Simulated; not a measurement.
Ionisation ladder of americium, from Am2+ to Am23+. Each ion is in the ground configuration listed by NIST, and IE = E(next ion) - E(this ion). Calculated with a radial shooting solver on a logarithmic mesh with Libxc functionals: scalar-relativistic Kohn-Sham, SCAN, spin-polarised, spherical densities, finite nucleus; open shells are filled with parallel spins first (spin-orbit coupling, left out, can overturn this in heavy ions); meta-GGA in the generalised Kohn-Sham scheme; Fermi nuclear charge, rms radius 5.9048 fm.

[
 {"species": "Am2+", "configuration": "[Rn] 5f7", "IE, Delta-SCF (eV)": "24.006", "-e(HOMO) (eV)": "17.301", "HOMO": "5f up", "IE, NIST (eV)": "21.7", "kind": "semi-emp.", "error (eV)": "+2.306"},
 {"species": "Am3+", "configuration": "[Rn] 5f6", "IE, Delta-SCF (eV)": "38.362", "-e(HOMO) (eV)": "30.894", "HOMO": "5f up", "IE, NIST (eV)": "36.8", "kind": "semi-emp.", "error (eV)": "+1.562"},
 {"species": "Am4+", "configuration": "[Rn] 5f5", "IE, Delta-SCF (eV)": "54.015", "-e(HOMO) (eV)": "45.940", "HOMO": "5f up", "IE, NIST (eV)": "50", "kind": "theory", "error (eV)": "+4.015"},
 {"species": "Am5+", "configuration": "[Rn] 5f4", "IE, Delta-SCF (eV)": "70.745", "-e(HOMO) (eV)": "62.163", "HOMO": "5f up", "IE, NIST (eV)": "68", "kind": "theory", "error (eV)": "+2.845"},
 {"species": "Am6+", "configuration": "[Rn] 5f3", "IE, Delta-SCF (eV)": "97.920", "-e(HOMO) (eV)": "79.385", "HOMO": "5f up", "IE, NIST (eV)": "95", "kind": "theory", "error (eV)": "+2.920"},
 {"species": "Am7+", "configuration": "[Hg] 5f3 6p5", "IE, Delta-SCF (eV)": "111.12", "-e(HOMO) (eV)": "95.214", "HOMO": "5f up", "IE, NIST (eV)": "110", "kind": "theory", "error (eV)": "+1.1"},
 {"species": "Am8+", "configuration": "[Hg] 5f3 6p4", "IE, Delta-SCF (eV)": "124.56", "-e(HOMO) (eV)": "111.52", "HOMO": "5f up", "IE, NIST (eV)": "125", "kind": "theory", "error (eV)": "-0.4"},
 {"species": "Am9+", "configuration": "[Hg] 5f3 6p3", "IE, Delta-SCF (eV)": "144.82", "-e(HOMO) (eV)": "128.29", "HOMO": "5f up", "IE, NIST (eV)": "141", "kind": "theory", "error (eV)": "+3.8"},
 {"species": "Am10+", "configuration": "[Hg] 5f3 6p2", "IE, Delta-SCF (eV)": "155.57", "-e(HOMO) (eV)": "145.32", "HOMO": "5f up", "IE, NIST (eV)": "163", "kind": "theory", "error (eV)": "-7.4"},
 {"species": "Am11+", "configuration": "[Hg] 5f2 6p2", "IE, Delta-SCF (eV)": "176.48", "-e(HOMO) (eV)": "165.91", "HOMO": "5f up", "IE, NIST (eV)": "184", "kind": "theory", "error (eV)": "-7.5"},
 {"species": "Am12+", "configuration": "[Hg] 5f1 6p2", "IE, Delta-SCF (eV)": "197.89", "-e(HOMO) (eV)": "187.09", "HOMO": "5f up", "IE, NIST (eV)": "206", "kind": "theory", "error (eV)": "-8.1"},
 {"species": "Am13+", "configuration": "[Hg] 6p2", "IE, Delta-SCF (eV)": "213.58", "-e(HOMO) (eV)": "206.10", "HOMO": "6p up", "IE, NIST (eV)": "225", "kind": "theory", "error (eV)": "-11.4"},
 {"species": "Am14+", "configuration": "[Hg] 6p1", "IE, Delta-SCF (eV)": "229.09", "-e(HOMO) (eV)": "221.48", "HOMO": "6p up", "IE, NIST (eV)": "242", "kind": "theory", "error (eV)": "-12.9"},
 {"species": "Am15+", "configuration": "[Hg]", "IE, Delta-SCF (eV)": "287.64", "-e(HOMO) (eV)": "279.71", "HOMO": "6s", "IE, NIST (eV)": "284", "kind": "theory", "error (eV)": "+3.6"},
 {"species": "Am16+", "configuration": "[Xe] 4f14 5d10 6s1", "IE, Delta-SCF (eV)": "307.64", "-e(HOMO) (eV)": "299.58", "HOMO": "6s up", "IE, NIST (eV)": "305", "kind": "theory", "error (eV)": "+2.6"},
 {"species": "Am17+", "configuration": "[Xe] 4f14 5d10", "IE, Delta-SCF (eV)": "430.90", "-e(HOMO) (eV)": "417.37", "HOMO": "5d", "IE, NIST (eV)": "424", "kind": "theory", "error (eV)": "+6.9"},
 {"species": "Am18+", "configuration": "[Xe] 4f14 5d9", "IE, Delta-SCF (eV)": "458.73", "-e(HOMO) (eV)": "445.08", "HOMO": "5d down", "IE, NIST (eV)": "451", "kind": "theory", "error (eV)": "+7.7"},
 {"species": "Am19+", "configuration": "[Xe] 4f14 5d8", "IE, Delta-SCF (eV)": "486.86", "-e(HOMO) (eV)": "473.08", "HOMO": "5d down", "IE, NIST (eV)": "481", "kind": "theory", "error (eV)": "+5.9"},
 {"species": "Am20+", "configuration": "[Xe] 4f14 5d7", "IE, Delta-SCF (eV)": "515.20", "-e(HOMO) (eV)": "501.35", "HOMO": "5d down", "IE, NIST (eV)": "511", "kind": "theory", "error (eV)": "+4.2"},
 {"species": "Am21+", "configuration": "[Xe] 4f14 5d6", "IE, Delta-SCF (eV)": "543.68", "-e(HOMO) (eV)": "529.83", "HOMO": "5d down", "IE, NIST (eV)": "541", "kind": "theory", "error (eV)": "+2.7"},
 {"species": "Am22+", "configuration": "[Xe] 4f14 5d5", "IE, Delta-SCF (eV)": "583.35", "-e(HOMO) (eV)": "568.82", "HOMO": "5d up", "IE, NIST (eV)": "571", "kind": "theory", "error (eV)": "+12.3"},
 {"species": "Am23+", "configuration": "[Xe] 4f14 5d4", "IE, Delta-SCF (eV)": "613.36", "-e(HOMO) (eV)": "598.73", "HOMO": "5d up", "IE, NIST (eV)": "616", "kind": "theory", "error (eV)": "-2.6"}
]

Reference values: NIST Atomic Spectra Database (exp. = measured, semi-emp. = semi-empirical, theory = theoretical value adopted there). Errors are taken from the NIST values before rounding. The ionisation energy per charge of the ion left behind rises most, in proportion, at Am17+ ([Xe] 4f14 5d10), from 18.096 to 23.939 eV. Open shells are spherical and high-spin; term and fine-structure splittings are not resolved. Spin-orbit splitting is averaged out at the scalar-relativistic level.

Time and hardware: 23 timed runs behind this needed 0.24 to 0.35 s of wall time each (median 0.27 s), on one thread (processor not recorded).
